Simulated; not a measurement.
Series: H-ended C [110] rods of face-fused adamantane cages. Gas-phase values, no solvent. Each species was relaxed from one start; no search for lower structures was made at this level. Strings in code marks are SMILES. All members: neutral, multiplicity 1. Level: PBE-D3(BJ)/def2-SVP.  The removal energy is E(N − 1 electrons) − E(N electrons) at the parent's geometry; ε(HOMO) is measured against the vacuum level.

| species | −ε(HOMO) (eV) | vertical ionisation energy (Delta-SCF) (eV) |
|---|---|---|
| C54H60 rod of 12 cages | 5.31 | 6.70 |
| C46H52 rod of 10 cages | 5.37 | 6.86 |
| C38H44 rod of 8 cages | 5.45 | 7.06 |
| C30H36 rod of 6 cages `C1C2CC3C4CC56CC78CC9CC%10C%11CC%12%13CC(C2)(C(C14)C5C%12C%107)C3C6C%13C8C%11C9` | 5.58 | 7.34 |
| C22H28 rod of 4 cages `C1C2CC3C4CC56CC7CC8C9CC(C2)(C(C14)C85)C3C6C9C7` | 5.80 | 7.76 |
| C10H16 rod of 1 cage `C1C2CC3CC1CC(C2)C3` | 6.50 | withheld |

**Question.** Fit vertical ionisation energy (Delta-SCF) = a + b·x to the 5 complete rows by least squares, with x = −ε(HOMO) in eV. Give a, b and the rms residual, and predict the withheld value.

**Answer.** Means of the 5 rows: x̄ = 5.502, ȳ = 7.144 eV. Σ(x − x̄)² = 0.15188 and Σ(x − x̄)(y − ȳ) = 0.32596, so b = 2.146 and a = ȳ − b·x̄ = -4.663 eV. The rms residual is 0.025 eV. At x = 6.5 the line gives 9.29 eV, outside the range of the fitted rows. The run for C10H16 rod of 1 cage `C1C2CC3CC1CC(C2)C3` gave 8.95 eV, so the line is off by 0.34 eV, more than twice the rms residual.

Codes: unnamed code.
